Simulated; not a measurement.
Reactions of CH2OSe, SMILES `O=C[SeH]`.

Calculated with an electronic-structure code (gas phase, PBE0-D4/def2-TZVP geometries, no zero-point term in ΔE). CCSD(T)/CBS is the MP2 limit (def2-TZVPP, def2-QZVPP) plus CCSD(T) − MP2 in def2-TZVPP, frozen cores. This one scheme is used for every species, atoms too. No spin–orbit coupling; open shells (•) take unrestricted orbitals. Spin–orbit coupling would lower the free atoms: a little for C, O; clearly for Se. def2 core potentials past Kr. Bonds to In, Se, Sn, Ti are less sure, by a few kJ/mol each and by 10 to 20 or more in all where they break to atoms, as the def2 sets lack core-valence functions. Scalar relativity is left out up to krypton. One conformer a species, not always the lowest. Close contacts that the SMILES don't draw, and that count in the energies: Se···Al 2.74 Å in `[OH][Al]([F])[CH2][SeH]`.

(1) Order these by ΔE at CCSD(T)/CBS, lowest first. (Estimate.)
A. `O=C[SeH]` + `[OH][SnH3]` → `[OH][SnH2][SeH]` + `C=O`
B. `O=C[SeH]` + `[CH3][In]([NH2])[Cl]` → `[CH3][In]([Cl])[SeH]` + `NC=O`
C. `O=C[SeH]` + `O=C(S)[SeH]` → `O=C[Se]C(=O)S` + H₂Se
D. `O=C[SeH]` + `C[Si](F)(F)Cl` → `C[Si](F)(Cl)[SeH]` + `O=CF`
E. `O=C[SeH]` → C• + 2 H• + O• + Se•
F. `O=C[SeH]` + `C[CH2][Al]([OH])[F]` → `[OH][Al]([F])[CH2][SeH]` + `CC=O`
G. `O=C[SeH]` + `CO[SiH2]F` → `F[SiH2]OC[SeH]` + `C=O`
H. `O=C[SeH]` + `C[S][Ti]([F])([F])[Cl]` → `[F][Ti]([F])([Cl])[SeH]` + `CSC=O`

Largest T1 diagnostic: 0.025, for `C[S][Ti]([F])([F])[Cl]`.

Answers

(1) B (-141.7 kJ/mol), A (-94.8 kJ/mol), H (-26.9 kJ/mol), F (-11.7 kJ/mol), C (+6.1 kJ/mol), G (+37.4 kJ/mol), D (+82.4 kJ/mol), E (+1778.4 kJ/mol).

Wall times of runs on species here (3 to 11 atoms): PBE0-D4/def2-TZVPP single point (21 runs), 0.3 to 7.5 s each on 2 to 4 threads, plus one NVIDIA H100 GPU for one of the runs; PBE0-D4/def2-TZVP vibrational analysis (21 runs), 4 s to 5.4 min each on 2 to 4 threads, plus one NVIDIA H100 GPU for one of the runs. They ran on various AMD EPYC, Arm Neoverse and Intel Xeon processors (where recorded). Some hosts and some GPUs were shared, so the times are rough. The program was a development build.
